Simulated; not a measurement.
Polarisability of the radon ion Rn3+, [Hg] 6p3, at imaginary frequency. Method: scalar-relativistic Kohn-Sham, LDA (Slater exchange, VWN5 correlation), spin-polarised, spherical densities, finite nucleus; open shells are filled with parallel spins first (spin-orbit coupling, left out, can overturn this in heavy ions); Fermi nuclear charge, rms radius 5.6915 fm; computed with a radial shooting solver on a logarithmic mesh with Libxc functionals. Response by self-consistent Sternheimer equations with the Hartree and adiabatic LDA kernel, the relativistic mass of each level held fixed and spin-orbit coupling left out.

| w (hartree) | alpha1(iw) (bohr^3) |
|---|---|
| 0.00266 | 11.01 |
| 0.0143 | 11.01 |
| 0.0360 | 10.99 |
| 0.0697 | 10.92 |
| 0.118 | 10.75 |
| 0.186 | 10.39 |
| 0.280 | 9.715 |
| 0.413 | 8.588 |
| 0.605 | 6.998 |
| 0.892 | 5.165 |
| 1.35 | 3.450 |
| 2.12 | 2.085 |
| 3.59 | 1.081 |
| 6.94 | 0.4184 |
| 17.5 | 0.1004 |

Static values: alpha1 = 11.01 bohr^3 (1.632 angstrom^3; uncoupled 18.03). C6 = 80.17, triple-dipole C9 = 617.4 atomic units. One-pole (London) frequency 4 C6 / (3 alpha1^2) = 0.881 hartree, against 1.314 for minus the highest occupied eigenvalue.

Cost: the run behind this took 2.1 s of wall time on one thread (processor not recorded).
